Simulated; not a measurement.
Cm, configuration [Rn] 5f7 6d1 7s1 7d1 (not the ground configuration). Calculated with a radial shooting solver on a logarithmic mesh with Libxc functionals: Dirac Kohn-Sham, PBE, spin-unpolarised, spherical densities, finite nucleus; open shells fill j = l - 1/2 first; Fermi nuclear charge, rms radius 5.8153 fm.

Unscreened Slater integrals over Kohn-Sham orbitals (cm^-1). Large and small components are both included. Empty in this configuration: 6d5/2.

\begin{tabular}{lr}
integral & value \\ \hline
F0(7d3/2,7d3/2) & 17243 \\
F2(7d3/2,7d3/2) & 9573.6 \\
F0(7d3/2,6d3/2) & 21975 \\
F2(7d3/2,6d3/2) & 3039.0 \\
G0(7d3/2,6d3/2) & 706.71 \\
G2(7d3/2,6d3/2) & 822.82 \\
F0(7d3/2,7s1/2) & 21650 \\
G2(7d3/2,7s1/2) & 651.26 \\
F0(7d3/2,5f7/2) & 22577 \\
F2(7d3/2,5f7/2) & 1334.8 \\
G3(7d3/2,5f7/2) & 405.85 \\
G5(7d3/2,5f7/2) & 311.10 \\
F0(7d3/2,6d5/2) & 21905 \\
F2(7d3/2,6d5/2) & 3264.2 \\
G2(7d3/2,6d5/2) & 843.44 \\
G4(7d3/2,6d5/2) & 662.07 \\
F0(6d3/2,6d3/2) & 71810 \\
F2(6d3/2,6d3/2) & 36995 \\
F0(6d3/2,7s1/2) & 60841 \\
G2(6d3/2,7s1/2) & 23310 \\
F0(6d3/2,5f7/2) & 90123 \\
F2(6d3/2,5f7/2) & 28912 \\
G3(6d3/2,5f7/2) & 13019 \\
G5(6d3/2,5f7/2) & 9645.7 \\
F0(6d3/2,6d5/2) & 69541 \\
F2(6d3/2,6d5/2) & 35679 \\
G2(6d3/2,6d5/2) & 35585 \\
G4(6d3/2,6d5/2) & 23272 \\
F0(7s1/2,7s1/2) & 55054 \\
F0(7s1/2,5f7/2) & 69466 \\
G3(7s1/2,5f7/2) & 4381.9 \\
F0(7s1/2,6d5/2) & 59606 \\
G2(7s1/2,6d5/2) & 24704 \\
F0(5f7/2,5f7/2) & 160140 \\
F2(5f7/2,5f7/2) & 78332 \\
F4(5f7/2,5f7/2) & 50741 \\
F6(5f7/2,5f7/2) & 37109 \\
F0(5f7/2,6d5/2) & 85485 \\
F2(5f7/2,6d5/2) & 25899 \\
F4(5f7/2,6d5/2) & 13430 \\
G1(5f7/2,6d5/2) & 15217 \\
G3(5f7/2,6d5/2) & 11053 \\
G5(5f7/2,6d5/2) & 8221.3 \\
F0(6d5/2,6d5/2) & 67486 \\
F2(6d5/2,6d5/2) & 34652 \\
F4(6d5/2,6d5/2) & 22630 \\
\end{tabular}

The calculation behind this took 0.25 s of wall time on one thread (processor not recorded).
